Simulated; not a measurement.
Born–Oppenheimer molecular dynamics of C₂H₁₁NSi₂ (16 atoms, charge 0, multiplicity 1). It starts from a relaxed structure.

Method: UKS revPBE/STO-3G.

```yaml
ensemble: NVT, Nosé–Hoover chain
time_step: 0.5 fs
steps_asked: 330
set_temperature: 1500 K
thermostat: time constant 300 fs, chain length 5
temperature_schedule: 82 steps to 1500 K, then 247 steps to 4500 K
seed: 453674
```

Frames 2.5 fs apart, positions in Å.

Velocities at 20 fs (Å/ps):

```
C 4.55 -8.30 -5.81
Si -3.75 5.10 2.54
N 3.74 -8.65 -3.68
C 1.56 -0.87 -9.93
Si -2.23 2.15 5.16
H -8.21 5.17 7.13
H -6.45 -12.22 2.58
H 39.28 58.73 50.72
H 13.68 -11.63 -25.15
H 6.05 -10.80 -34.25
H -3.58 -6.57 -19.44
H 45.61 -2.02 19.29
H 18.76 1.78 9.70
H -64.74 13.91 5.98
H -46.18 -47.47 -35.86
H 47.90 38.51 43.71
```

```xyz
16
Properties=species:S:1:pos:R:3 time_fs=20 energy_less_start_eV=0.857 T=1031
C 0.265 -2.391 0.004
Si 1.306 -0.783 0.075
N 0.815 0.584 -1.073
C -0.564 1.095 -0.663
Si -1.018 1.992 0.955
H 0.741 -3.245 0.489
H -0.112 -2.799 -0.899
H -0.651 -2.193 0.647
H 2.676 -1.310 -0.275
H 1.265 -0.115 1.357
H 0.653 0.102 -2.014
H -1.400 0.263 -0.629
H -0.891 1.754 -1.516
H -2.080 1.205 1.743
H 0.054 2.500 1.903
H -1.794 3.223 0.562
16
Properties=species:S:1:pos:R:3 time_fs=22.5 energy_less_start_eV=1.407 T=730
C 0.272 -2.408 -0.003
Si 1.298 -0.772 0.078
N 0.826 0.561 -1.080
C -0.564 1.091 -0.689
Si -1.026 1.998 0.969
H 0.745 -3.241 0.520
H -0.141 -2.826 -0.943
H -0.536 -2.066 0.743
H 2.681 -1.308 -0.326
H 1.279 -0.140 1.306
H 0.640 0.093 -2.054
H -1.267 0.272 -0.600
H -0.850 1.762 -1.490
H -2.191 1.259 1.728
H -0.052 2.372 1.815
H -1.658 3.297 0.671
16
Properties=species:S:1:pos:R:3 time_fs=25 energy_less_start_eV=1.369 T=749
C 0.274 -2.416 0.002
Si 1.294 -0.766 0.074
N 0.837 0.537 -1.087
C -0.563 1.087 -0.709
Si -1.041 2.004 0.980
H 0.789 -3.249 0.558
H -0.173 -2.812 -0.989
H -0.424 -2.010 0.762
H 2.627 -1.244 -0.347
H 1.290 -0.138 1.365
H 0.633 0.104 -2.050
H -1.196 0.232 -0.617
H -0.843 1.792 -1.503
H -2.193 1.349 1.654
H -0.014 2.260 1.845
H -1.513 3.350 0.761
16
Properties=species:S:1:pos:R:3 time_fs=27.5 energy_less_start_eV=1.454 T=704
C 0.275 -2.421 0.012
Si 1.294 -0.764 0.065
N 0.849 0.516 -1.091
C -0.558 1.087 -0.722
Si -1.059 2.009 0.988
H 0.834 -3.230 0.555
H -0.181 -2.743 -0.947
H -0.402 -2.028 0.748
H 2.578 -1.142 -0.349
H 1.296 -0.141 1.460
H 0.634 0.110 -2.031
H -1.227 0.140 -0.681
H -0.868 1.811 -1.542
H -2.159 1.430 1.565
H 0.137 2.146 1.973
H -1.381 3.414 0.819
16
Properties=species:S:1:pos:R:3 time_fs=30 energy_less_start_eV=1.474 T=694
C 0.283 -2.419 0.028
Si 1.294 -0.763 0.057
N 0.857 0.504 -1.089
C -0.559 1.084 -0.731
Si -1.067 2.016 0.994
H 0.869 -3.196 0.506
H -0.186 -2.665 -0.885
H -0.500 -2.098 0.751
H 2.620 -1.048 -0.358
H 1.297 -0.187 1.483
H 0.643 0.086 -2.048
H -1.271 0.131 -0.781
H -0.895 1.780 -1.562
H -2.221 1.439 1.529
H 0.208 1.999 2.048
H -1.263 3.481 0.846
16
Properties=species:S:1:pos:R:3 time_fs=32.5 energy_less_start_eV=1.032 T=937
C 0.292 -2.402 0.056
Si 1.295 -0.764 0.051
N 0.860 0.501 -1.087
C -0.569 1.075 -0.739
Si -1.065 2.025 1.000
H 0.915 -3.205 0.447
H -0.212 -2.626 -0.906
H -0.617 -2.221 0.744
H 2.725 -0.974 -0.369
H 1.294 -0.270 1.419
H 0.668 0.049 -2.063
H -1.288 0.232 -0.878
H -0.902 1.722 -1.563
H -2.354 1.405 1.530
H 0.128 1.836 2.016
H -1.157 3.510 0.852
16
Properties=species:S:1:pos:R:3 time_fs=35 energy_less_start_eV=1.360 T=758
C 0.292 -2.377 0.088
Si 1.299 -0.769 0.045
N 0.855 0.506 -1.086
C -0.583 1.065 -0.743
Si -1.058 2.032 1.007
H 0.959 -3.250 0.386
H -0.197 -2.609 -0.939
H -0.655 -2.375 0.712
H 2.783 -0.922 -0.354
H 1.287 -0.341 1.357
H 0.707 0.026 -2.035
H -1.327 0.324 -0.943
H -0.885 1.708 -1.583
H -2.426 1.406 1.506
H -0.057 1.678 1.917
H -1.066 3.492 0.849
16
Properties=species:S:1:pos:R:3 time_fs=37.5 energy_less_start_eV=1.278 T=803
C 0.285 -2.357 0.112
Si 1.309 -0.777 0.037
N 0.843 0.518 -1.084
C -0.598 1.062 -0.746
Si -1.055 2.035 1.008
H 0.954 -3.258 0.311
H -0.108 -2.587 -0.914
H -0.623 -2.513 0.694
H 2.750 -0.900 -0.312
H 1.279 -0.355 1.397
H 0.743 0.013 -2.003
H -1.427 0.313 -0.967
H -0.835 1.761 -1.615
H -2.389 1.475 1.439
H -0.187 1.503 1.888
H -0.988 3.458 0.842
16
Properties=species:S:1:pos:R:3 time_fs=40 energy_less_start_eV=1.447 T=711
C 0.281 -2.349 0.126
Si 1.321 -0.785 0.032
N 0.826 0.536 -1.076
C -0.618 1.064 -0.754
Si -1.055 2.033 1.002
H 0.922 -3.216 0.245
H -0.001 -2.558 -0.885
H -0.592 -2.604 0.736
H 2.684 -0.921 -0.265
H 1.277 -0.327 1.478
H 0.755 0.005 -2.013
H -1.496 0.285 -0.945
H -0.758 1.825 -1.602
H -2.315 1.591 1.347
H -0.200 1.300 1.987
H -0.914 3.454 0.842
16
Properties=species:S:1:pos:R:3 time_fs=42.5 energy_less_start_eV=1.583 T=637
C 0.280 -2.348 0.133
Si 1.330 -0.792 0.033
N 0.805 0.554 -1.064
C -0.645 1.071 -0.766
Si -1.048 2.026 0.991
H 0.944 -3.198 0.222
H 0.045 -2.530 -0.934
H -0.572 -2.629 0.810
H 2.691 -0.995 -0.248
H 1.287 -0.293 1.488
H 0.741 0.026 -2.027
H -1.474 0.309 -0.895
H -0.696 1.863 -1.542
H -2.362 1.702 1.272
H -0.220 1.161 2.078
H -0.835 3.475 0.855
16
Properties=species:S:1:pos:R:3 time_fs=45 energy_less_start_eV=1.211 T=843
C 0.281 -2.354 0.131
Si 1.337 -0.796 0.043
N 0.782 0.569 -1.052
C -0.671 1.082 -0.774
Si -1.034 2.012 0.980
H 1.023 -3.211 0.247
H 0.014 -2.500 -0.984
H -0.536 -2.581 0.857
H 2.766 -1.109 -0.265
H 1.315 -0.270 1.408
H 0.706 0.093 -2.014
H -1.432 0.347 -0.860
H -0.687 1.898 -1.494
H -2.523 1.808 1.216
H -0.311 1.145 2.081
H -0.750 3.478 0.886
16
Properties=species:S:1:pos:R:3 time_fs=47.5 energy_less_start_eV=0.972 T=975
C 0.289 -2.371 0.117
Si 1.344 -0.797 0.056
N 0.758 0.581 -1.035
C -0.685 1.103 -0.772
Si -1.019 1.994 0.967
H 1.071 -3.189 0.289
H -0.066 -2.480 -0.943
H -0.496 -2.483 0.873
H 2.795 -1.222 -0.294
H 1.358 -0.235 1.322
H 0.658 0.175 -2.003
H -1.468 0.322 -0.870
H -0.748 1.945 -1.497
H -2.619 1.932 1.150
H -0.452 1.230 2.014
H -0.660 3.432 0.934
```

Of the whole run (165 fs, mean temperature of the second half 870 K): The conserved energy stayed within 0.9 meV per atom of its start (net change 0.53 meV per atom), so the integration is sound. The schedule's set-point averaged 3510 K over the second half and the system 870 K, so it lags behind the ramp. A run of 0.17 ps of so small a system gives no equilibrium averages. Limits of this set-up: minimal basis.

Run time: 28 min on 1 thread of Arm Neoverse V1, with other jobs on the host, peak memory 0.13 GiB.
